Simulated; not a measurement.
All-electron atom: Es XVIII in [Hg] 5f2. All-electron calculation, Dirac Kohn-Sham, relativistic LDA (MacDonald-Vosko exchange, VWN5 correlation), spin-unpolarised, spherical densities, finite nucleus; open shells fill j = l - 1/2 first; Fermi nuclear charge, rms radius 5.85 fm (estimated from 0.836 A^(1/3) + 0.57 fm). Program: a radial shooting solver on a logarithmic mesh with Libxc functionals.

Unscreened Slater integrals over Kohn-Sham orbitals (cm^-1). Large and small components are both included. Empty in this configuration: 5f7/2.

\begin{tabular}{lr}
integral & value \\ \hline
F0(5f5/2,5f5/2) & 236830 \\
F2(5f5/2,5f5/2) & 123430 \\
F4(5f5/2,5f5/2) & 83440 \\
F0(5f5/2,6s1/2) & 201310 \\
G3(5f5/2,6s1/2) & 50516 \\
F0(5f5/2,5d5/2) & 251850 \\
F2(5f5/2,5d5/2) & 130300 \\
F4(5f5/2,5d5/2) & 88037 \\
G1(5f5/2,5d5/2) & 161660 \\
G3(5f5/2,5d5/2) & 102640 \\
G5(5f5/2,5d5/2) & 74395 \\
F0(5f5/2,5d3/2) & 254900 \\
F2(5f5/2,5d3/2) & 130690 \\
G1(5f5/2,5d3/2) & 161420 \\
G3(5f5/2,5d3/2) & 102150 \\
F0(5f5/2,5f7/2) & 235370 \\
F2(5f5/2,5f7/2) & 122720 \\
F4(5f5/2,5f7/2) & 82969 \\
G2(5f5/2,5f7/2) & 122460 \\
G4(5f5/2,5f7/2) & 82823 \\
G6(5f5/2,5f7/2) & 62013 \\
F0(6s1/2,6s1/2) & 182500 \\
F0(6s1/2,5d5/2) & 209090 \\
G2(6s1/2,5d5/2) & 38216 \\
F0(6s1/2,5d3/2) & 210570 \\
G2(6s1/2,5d3/2) & 34552 \\
F0(6s1/2,5f7/2) & 200560 \\
G3(6s1/2,5f7/2) & 51816 \\
F0(5d5/2,5d5/2) & 270920 \\
F2(5d5/2,5d5/2) & 143930 \\
F4(5d5/2,5d5/2) & 98995 \\
F0(5d5/2,5d3/2) & 274880 \\
F2(5d5/2,5d3/2) & 145720 \\
G2(5d5/2,5d3/2) & 145110 \\
G4(5d5/2,5d3/2) & 99828 \\
F0(5d5/2,5f7/2) & 250040 \\
F2(5d5/2,5f7/2) & 129020 \\
F4(5d5/2,5f7/2) & 87048 \\
G1(5d5/2,5f7/2) & 159890 \\
G3(5d5/2,5f7/2) & 101420 \\
G5(5d5/2,5f7/2) & 73502 \\
F0(5d3/2,5d3/2) & 279110 \\
F2(5d3/2,5d3/2) & 148010 \\
F0(5d3/2,5f7/2) & 253000 \\
F2(5d3/2,5f7/2) & 129250 \\
G3(5d3/2,5f7/2) & 100410 \\
G5(5d3/2,5f7/2) & 72716 \\
F0(5f7/2,5f7/2) & 233950 \\
F2(5f7/2,5f7/2) & 122070 \\
F4(5f7/2,5f7/2) & 82559 \\
F6(5f7/2,5f7/2) & 61821 \\
\end{tabular}

Run time: the calculation behind this took 0.19 s on one thread (processor not recorded).
